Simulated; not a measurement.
Molecule: HSe (charge +1, triplet). 
Structure (B3LYP-D3(BJ)/def2-TZVP minimum search):
```
Se
H 1 1.4947
```
Charge +1, spin multiplicity 3.

Computed values are from the program. Cores are frozen in MP2, double hybrids, RPA and coupled cluster. Open shells: UHF or UKS. Spin-orbit coupling is left out. The frozen core is the preceding noble-gas configuration, with the filled d and f shells of earlier blocks. No relativistic terms. CBS marks a two-point X^-3 extrapolation of the correlation energy; Hartree-Fock from the larger set (for Q and 5 zeta extrapolated as (X+1)exp(-9√X)).

| Property | Result |
|---|---|
| vertical ionisation energy (to the doublet) | 20.60 eV at CCSD(T)/CBS(aug-cc-pVTZ,aug-cc-pVQZ) |
| vertical electron affinity (to the doublet; negative means unbound) | 9.75 eV at CCSD(T)/CBS(aug-cc-pVTZ,aug-cc-pVQZ) |
| total energy | -2400.2800 Eh at CCSD(T)/CBS(cc-pVQZ,cc-pV5Z) |
| zero-point energy | 3.3 kcal/mol at B3LYP-D3(BJ)/def2-TZVP, harmonic |
| highest harmonic wavenumber | 2309 cm⁻¹ at B3LYP-D3(BJ)/def2-TZVP |
| T1 diagnostic | 0.012 at CCSD/cc-pV5Z |
